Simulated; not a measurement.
## Molecular dynamics of H4OSn

The input (input.yaml):

```yaml
crystal:
  periodic: [false, false, false]
  atoms:
    - { symbol: Sn, position_ang: [0.331631, -0.111437, -0.545479] }
    - { symbol: H, position_ang: [0.481866, -0.00917, 1.375598] }
    - { symbol: H, position_ang: [1.622046, 0.206202, 0.540081] }
    - { symbol: O, position_ang: [-0.839134, 1.468722, -0.849324] }
    - { symbol: H, position_ang: [-1.567637, 1.508995, -0.217599] }
    - { symbol: H, position_ang: [-0.593971, -1.515111, -0.247177] }
basis:
  gaussian: { orbitals: def2-SVP }
hamiltonian:
  xc: cam_b3lyp
md:
  timestep: 0.5
  n_steps: 200
  ensemble: nve
  temperature: 300.0
  initial_velocities: maxwell_boltzmann
  seed: 5767
```

Run as:

```bash
$ dft run input.yaml --threads 1 --pin off --max-ram 2048MiB --backend cpu --events-out ev --progress --plain --runs-dir out
```

It starts at the highest image of a converged band. Of that band: Neighbouring images differ by up to 1.7 eV, so the band resolves the path poorly. A vibrational analysis at the climbing image gives one clearly imaginary mode, 1358i cm⁻¹: a first-order saddle point.

Output, in part (one step line in 3, the closing report, with atoms numbered from 0):

```
md step     0: t =     0.00 fs  T =   300.0 K  F+E_penalty+E_count = -7937.62663341 eV  E_kin = 0.155112 eV  conserved = -7937.47152141 eV  (25 SCF iters)
md step     3: t =     1.50 fs  T =   254.6 K  F+E_penalty+E_count = -7937.60296219 eV  E_kin = 0.131663 eV  conserved = -7937.47129969 eV  (28 SCF iters)
md step     6: t =     3.00 fs  T =   175.0 K  F+E_penalty+E_count = -7937.56140213 eV  E_kin = 0.090487 eV  conserved = -7937.47091541 eV  (28 SCF iters)
md step     9: t =     4.50 fs  T =   156.8 K  F+E_penalty+E_count = -7937.55190912 eV  E_kin = 0.081093 eV  conserved = -7937.47081607 eV  (31 SCF iters)
md step    12: t =     6.00 fs  T =   230.7 K  F+E_penalty+E_count = -7937.59022241 eV  E_kin = 0.119282 eV  conserved = -7937.47094091 eV  (31 SCF iters)
md step    15: t =     7.50 fs  T =   366.7 K  F+E_penalty+E_count = -7937.66067762 eV  E_kin = 0.189575 eV  conserved = -7937.47110251 eV  (31 SCF iters)
md step    18: t =     9.00 fs  T =   530.3 K  F+E_penalty+E_count = -7937.74513032 eV  E_kin = 0.274194 eV  conserved = -7937.47093589 eV  (31 SCF iters)
md step    21: t =    10.50 fs  T =   767.5 K  F+E_penalty+E_count = -7937.86738399 eV  E_kin = 0.396833 eV  conserved = -7937.47055113 eV  (30 SCF iters)
md step    24: t =    12.00 fs  T =  1176.9 K  F+E_penalty+E_count = -7938.07909121 eV  E_kin = 0.608512 eV  conserved = -7937.47057961 eV  (29 SCF iters)
md step    27: t =    13.50 fs  T =  1770.8 K  F+E_penalty+E_count = -7938.38663377 eV  E_kin = 0.915567 eV  conserved = -7937.47106642 eV  (28 SCF iters)
md step    30: t =    15.00 fs  T =  2455.9 K  F+E_penalty+E_count = -7938.74145348 eV  E_kin = 1.269811 eV  conserved = -7937.47164211 eV  (25 SCF iters)
md step    33: t =    16.50 fs  T =  3111.6 K  F+E_penalty+E_count = -7939.08081040 eV  E_kin = 1.608815 eV  conserved = -7937.47199500 eV  (24 SCF iters)
md step    36: t =    18.00 fs  T =  3664.8 K  F+E_penalty+E_count = -7939.36684716 eV  E_kin = 1.894873 eV  conserved = -7937.47197458 eV  (24 SCF iters)
md step    39: t =    19.50 fs  T =  4109.7 K  F+E_penalty+E_count = -7939.59713544 eV  E_kin = 2.124863 eV  conserved = -7937.47227225 eV  (28 SCF iters)
md step    42: t =    21.00 fs  T =  4372.9 K  F+E_penalty+E_count = -7939.73384241 eV  E_kin = 2.260950 eV  conserved = -7937.47289286 eV  (29 SCF iters)
md step    45: t =    22.50 fs  T =  4320.7 K  F+E_penalty+E_count = -7939.70692782 eV  E_kin = 2.233957 eV  conserved = -7937.47297060 eV  (29 SCF iters)
md step    48: t =    24.00 fs  T =  3942.9 K  F+E_penalty+E_count = -7939.51120177 eV  E_kin = 2.038658 eV  conserved = -7937.47254394 eV  (28 SCF iters)
md step    51: t =    25.50 fs  T =  3355.2 K  F+E_penalty+E_count = -7939.20686822 eV  E_kin = 1.734789 eV  conserved = -7937.47207896 eV  (28 SCF iters)
md step    54: t =    27.00 fs  T =  2695.6 K  F+E_penalty+E_count = -7938.86530648 eV  E_kin = 1.393732 eV  conserved = -7937.47157406 eV  (29 SCF iters)
md step    57: t =    28.50 fs  T =  2101.7 K  F+E_penalty+E_count = -7938.55789578 eV  E_kin = 1.086638 eV  conserved = -7937.47125743 eV  (30 SCF iters)
md step    60: t =    30.00 fs  T =  1658.5 K  F+E_penalty+E_count = -7938.32870410 eV  E_kin = 0.857490 eV  conserved = -7937.47121376 eV  (30 SCF iters)
md step    63: t =    31.50 fs  T =  1379.5 K  F+E_penalty+E_count = -7938.18448957 eV  E_kin = 0.713241 eV  conserved = -7937.47124821 eV  (31 SCF iters)
md step    66: t =    33.00 fs  T =  1255.8 K  F+E_penalty+E_count = -7938.12053309 eV  E_kin = 0.649317 eV  conserved = -7937.47121570 eV  (32 SCF iters)
md step    69: t =    34.50 fs  T =  1310.6 K  F+E_penalty+E_count = -7938.14836999 eV  E_kin = 0.677615 eV  conserved = -7937.47075535 eV  (31 SCF iters)
md step    72: t =    36.00 fs  T =  1658.5 K  F+E_penalty+E_count = -7938.32798989 eV  E_kin = 0.857518 eV  conserved = -7937.47047213 eV  (30 SCF iters)
md step    75: t =    37.50 fs  T =  2346.3 K  F+E_penalty+E_count = -7938.68464191 eV  E_kin = 1.213108 eV  conserved = -7937.47153382 eV  (30 SCF iters)
md step    78: t =    39.00 fs  T =  3107.9 K  F+E_penalty+E_count = -7939.07997374 eV  E_kin = 1.606909 eV  conserved = -7937.47306454 eV  (30 SCF iters)
md step    81: t =    40.50 fs  T =  3567.2 K  F+E_penalty+E_count = -7939.31787904 eV  E_kin = 1.844401 eV  conserved = -7937.47347778 eV  (30 SCF iters)
md step    84: t =    42.00 fs  T =  3603.3 K  F+E_penalty+E_count = -7939.33599716 eV  E_kin = 1.863040 eV  conserved = -7937.47295697 eV  (30 SCF iters)
md step    87: t =    43.50 fs  T =  3345.4 K  F+E_penalty+E_count = -7939.20184647 eV  E_kin = 1.729722 eV  conserved = -7937.47212463 eV  (30 SCF iters)
md step    90: t =    45.00 fs  T =  3013.6 K  F+E_penalty+E_count = -7939.02961866 eV  E_kin = 1.558142 eV  conserved = -7937.47147703 eV  (30 SCF iters)
md step    93: t =    46.50 fs  T =  2777.2 K  F+E_penalty+E_count = -7938.90733925 eV  E_kin = 1.435925 eV  conserved = -7937.47141432 eV  (31 SCF iters)
md step    96: t =    48.00 fs  T =  2658.9 K  F+E_penalty+E_count = -7938.84650479 eV  E_kin = 1.374749 eV  conserved = -7937.47175537 eV  (30 SCF iters)
md step    99: t =    49.50 fs  T =  2568.3 K  F+E_penalty+E_count = -7938.80026136 eV  E_kin = 1.327898 eV  conserved = -7937.47236368 eV  (30 SCF iters)
md step   102: t =    51.00 fs  T =  2346.9 K  F+E_penalty+E_count = -7938.68642486 eV  E_kin = 1.213440 eV  conserved = -7937.47298506 eV  (30 SCF iters)
md step   105: t =    52.50 fs  T =  1863.2 K  F+E_penalty+E_count = -7938.43596416 eV  E_kin = 0.963350 eV  conserved = -7937.47261463 eV  (25 SCF iters)
md step   108: t =    54.00 fs  T =  1232.5 K  F+E_penalty+E_count = -7938.10853336 eV  E_kin = 0.637253 eV  conserved = -7937.47128037 eV  (29 SCF iters)
md step   111: t =    55.50 fs  T =   798.1 K  F+E_penalty+E_count = -7937.88284289 eV  E_kin = 0.412652 eV  conserved = -7937.47019061 eV  (30 SCF iters)
md step   114: t =    57.00 fs  T =   837.5 K  F+E_penalty+E_count = -7937.90328496 eV  E_kin = 0.433046 eV  conserved = -7937.47023921 eV  (30 SCF iters)
md step   117: t =    58.50 fs  T =  1329.7 K  F+E_penalty+E_count = -7938.15898958 eV  E_kin = 0.687528 eV  conserved = -7937.47146145 eV  (29 SCF iters)
md step   120: t =    60.00 fs  T =  1962.3 K  F+E_penalty+E_count = -7938.48717734 eV  E_kin = 1.014581 eV  conserved = -7937.47259650 eV  (29 SCF iters)
md step   123: t =    61.50 fs  T =  2440.9 K  F+E_penalty+E_count = -7938.73470495 eV  E_kin = 1.262059 eV  conserved = -7937.47264595 eV  (29 SCF iters)
md step   126: t =    63.00 fs  T =  2732.3 K  F+E_penalty+E_count = -7938.88485274 eV  E_kin = 1.412683 eV  conserved = -7937.47217001 eV  (29 SCF iters)
md step   129: t =    64.50 fs  T =  2954.2 K  F+E_penalty+E_count = -7938.99919887 eV  E_kin = 1.527465 eV  conserved = -7937.47173368 eV  (28 SCF iters)
md step   132: t =    66.00 fs  T =  3228.3 K  F+E_penalty+E_count = -7939.14066655 eV  E_kin = 1.669178 eV  conserved = -7937.47148861 eV  (29 SCF iters)
md step   135: t =    67.50 fs  T =  3616.3 K  F+E_penalty+E_count = -7939.34159295 eV  E_kin = 1.869796 eV  conserved = -7937.47179744 eV  (29 SCF iters)
md step   138: t =    69.00 fs  T =  4038.5 K  F+E_penalty+E_count = -7939.56066043 eV  E_kin = 2.088041 eV  conserved = -7937.47261959 eV  (29 SCF iters)
md step   141: t =    70.50 fs  T =  4280.7 K  F+E_penalty+E_count = -7939.68682229 eV  E_kin = 2.213281 eV  conserved = -7937.47354100 eV  (29 SCF iters)
md step   144: t =    72.00 fs  T =  4105.0 K  F+E_penalty+E_count = -7939.59627521 eV  E_kin = 2.122428 eV  conserved = -7937.47384734 eV  (28 SCF iters)
md step   147: t =    73.50 fs  T =  3436.3 K  F+E_penalty+E_count = -7939.24950402 eV  E_kin = 1.776697 eV  conserved = -7937.47280676 eV  (28 SCF iters)
md step   150: t =    75.00 fs  T =  2511.2 K  F+E_penalty+E_count = -7938.76992878 eV  E_kin = 1.298410 eV  conserved = -7937.47151901 eV  (29 SCF iters)
md step   153: t =    76.50 fs  T =  1641.6 K  F+E_penalty+E_count = -7938.31988166 eV  E_kin = 0.848753 eV  conserved = -7937.47112911 eV  (29 SCF iters)
md step   156: t =    78.00 fs  T =   958.5 K  F+E_penalty+E_count = -7937.96647110 eV  E_kin = 0.495607 eV  conserved = -7937.47086410 eV  (30 SCF iters)
md step   159: t =    79.50 fs  T =   535.0 K  F+E_penalty+E_count = -7937.74716747 eV  E_kin = 0.276599 eV  conserved = -7937.47056887 eV  (31 SCF iters)
md step   162: t =    81.00 fs  T =   437.2 K  F+E_penalty+E_count = -7937.69658366 eV  E_kin = 0.226047 eV  conserved = -7937.47053707 eV  (31 SCF iters)
md step   165: t =    82.50 fs  T =   672.3 K  F+E_penalty+E_count = -7937.81820284 eV  E_kin = 0.347584 eV  conserved = -7937.47061844 eV  (32 SCF iters)
md step   168: t =    84.00 fs  T =  1212.3 K  F+E_penalty+E_count = -7938.09765590 eV  E_kin = 0.626787 eV  conserved = -7937.47086880 eV  (31 SCF iters)
md step   171: t =    85.50 fs  T =  1981.7 K  F+E_penalty+E_count = -7938.49602966 eV  E_kin = 1.024600 eV  conserved = -7937.47142991 eV  (30 SCF iters)
md step   174: t =    87.00 fs  T =  2834.0 K  F+E_penalty+E_count = -7938.93723090 eV  E_kin = 1.465270 eV  conserved = -7937.47196088 eV  (30 SCF iters)
md step   177: t =    88.50 fs  T =  3618.8 K  F+E_penalty+E_count = -7939.34345837 eV  E_kin = 1.871078 eV  conserved = -7937.47237996 eV  (29 SCF iters)
md step   180: t =    90.00 fs  T =  4210.5 K  F+E_penalty+E_count = -7939.64964060 eV  E_kin = 2.177009 eV  conserved = -7937.47263151 eV  (30 SCF iters)
md step   183: t =    91.50 fs  T =  4526.5 K  F+E_penalty+E_count = -7939.81305435 eV  E_kin = 2.340392 eV  conserved = -7937.47266273 eV  (29 SCF iters)
md step   186: t =    93.00 fs  T =  4543.1 K  F+E_penalty+E_count = -7939.82167364 eV  E_kin = 2.348958 eV  conserved = -7937.47271595 eV  (28 SCF iters)
md step   189: t =    94.50 fs  T =  4252.1 K  F+E_penalty+E_count = -7939.67114304 eV  E_kin = 2.198492 eV  conserved = -7937.47265090 eV  (29 SCF iters)
md step   192: t =    96.00 fs  T =  3683.7 K  F+E_penalty+E_count = -7939.37688727 eV  E_kin = 1.904629 eV  conserved = -7937.47225862 eV  (29 SCF iters)
md step   195: t =    97.50 fs  T =  2942.4 K  F+E_penalty+E_count = -7938.99313846 eV  E_kin = 1.521335 eV  conserved = -7937.47180366 eV  (30 SCF iters)
md step   198: t =    99.00 fs  T =  2152.2 K  F+E_penalty+E_count = -7938.58407869 eV  E_kin = 1.112751 eV  conserved = -7937.47132750 eV  (30 SCF iters)
md step   200: t =   100.00 fs  T =  1660.9 K  F+E_penalty+E_count = -7938.32970887 eV  E_kin = 0.858736 eV  conserved = -7937.47097288 eV  (26 SCF iters)
Total energy: -7938.32982281 eV, -291.7282401950 hartree
Atom 0 at     0.322342    -0.120968    -0.509491 Å, force     0.486025     0.652053     2.442193 eV/Å
Atom 1 at     1.092999    -0.738903     1.212284 Å, force    -1.532202     0.526665    -0.948974 eV/Å
Atom 2 at     1.890397     0.652474    -0.389649 Å, force    -0.430666    -0.324889    -1.552594 eV/Å
Atom 3 at    -0.806518     1.554418    -0.986442 Å, force     1.071834    -1.217023     0.586545 eV/Å
Atom 4 at    -1.708959     1.513677    -0.659341 Å, force    -0.309502    -0.060886     0.088233 eV/Å
Atom 5 at    -0.755812    -1.474031    -0.774274 Å, force     0.714511     0.424079    -0.615403 eV/Å
Dipole moment:    -0.177128    -0.309000    -0.147775 e Å
```

The run went to its last step. The conserved energy stayed within 0.4 meV per atom of its start (net change 0.091 meV per atom), so the integration is sound. The kinetic energy rose, since the run started high on the potential surface and went downhill. A run of 0.1 ps of so small a system gives no equilibrium averages. The orbitals stay closed-shell, which can raise the energy where a bond breaks towards radicals; this wasn't checked here.

Between its relaxed ends the band would form H2–H3 and break Sn1–H2, Sn1–H3. These pairs go: H2–H3 1.43 → 2.27 Å, Sn1–H2 1.93 → 1.99 Å, Sn1–H3 1.72 → 1.75 Å. In the last frame they stand as before the step (other bonds may differ from the relaxed reactants and products). It ends as one piece, H4OSn. Pairs count as bonded within 1.25 times the sum of covalent radii (0.12 Å more for H–H).

Last frame:

```xyz
6
Properties=species:S:1:pos:R:3
Sn 0.322 -0.121 -0.509
H 1.093 -0.739 1.212
H 1.890 0.652 -0.390
O -0.806 1.554 -0.986
H -1.709 1.514 -0.659
H -0.756 -1.474 -0.774
```

The run took 7.8 min on 1 thread of Arm Neoverse V1, with other jobs on the host, peak memory 0.12 GiB.
